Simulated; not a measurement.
Results of a calculation; reference values are marked as such.
Species: the polonium ion Po36+. Configuration: [Kr] 4d10 4f2 (the NIST ground configuration).

Level of theory: Dirac Kohn-Sham, PBE, spin-unpolarised, spherical densities, point nucleus; open shells are shared between the two j in proportion to 2j + 1 (a radial shooting solver on a logarithmic mesh with Libxc functionals).

Energy parts (Ry):
part                        energy
total                  -43054.0060
kinetic                 50854.4764
electron-nucleus      -104242.1454
Hartree                 11031.7879
exchange-correlation     -698.1249

Orbitals (lengths in bohr, moments of r in powers of bohr; r(max) is where P^2 peaks):
orbital      occ.  eigenvalue (Ry)  <1/r>      <r>    r(max)
1s1/2           2        -6948.366  105.4  0.01553  0.009468
2s1/2           2        -1338.821  26.16  0.06465   0.05546
2p1/2           2        -1290.655  26.08  0.05292   0.04041
2p3/2           4        -1110.133  20.52  0.06210   0.04836
3s1/2           2        -403.6545  9.627   0.1674    0.1559
3p1/2           2        -382.1202  9.526   0.1580    0.1451
3p3/2           4        -341.1250  8.077   0.1742    0.1609
3d3/2           4        -306.2955  7.962   0.1511    0.1247
3d5/2           6        -297.6451  7.646   0.1560    0.1290
4s1/2           2        -164.6249  4.360   0.3505    0.3400
4p1/2           2        -155.1706  4.270   0.3480    0.3358
4p3/2           4        -143.2728  3.781   0.3751    0.3635
4d3/2           4        -128.1270  3.643   0.3666    0.3488
4d5/2           6        -125.7143  3.537   0.3743    0.3565
4f5/2    0.857143        -107.0786  3.333   0.3480    0.2964
4f7/2     1.14286        -106.4008  3.295   0.3513    0.2995

The highest occupied level is 4f7/2 at -1447.7 eV. Summed over all electrons, <r^2> = 3.623 bohr^2, which gives a Langevin (diamagnetic) susceptibility term of -2.87 x 10^-6 cm^3/mol. The density falls to 0.001 e/bohr^3 at r = 1.06 bohr. For comparison, the ionisation energy in NIST's Atomic Spectra Database is 1510 eV (theoretical). In exact Kohn-Sham theory the highest level is minus the ionisation energy; the functional's error, spin-orbit coupling or QED terms that a run lacks, the filling of open shells and the uncertainty of a tabulated value can all part the two.

Beside tabulated values, note that spin-unpolarised runs miss the spin-polarisation part of the exchange energy of open shells.

Run time: the run behind this took 0.18 s of wall time on one thread (processor not recorded).
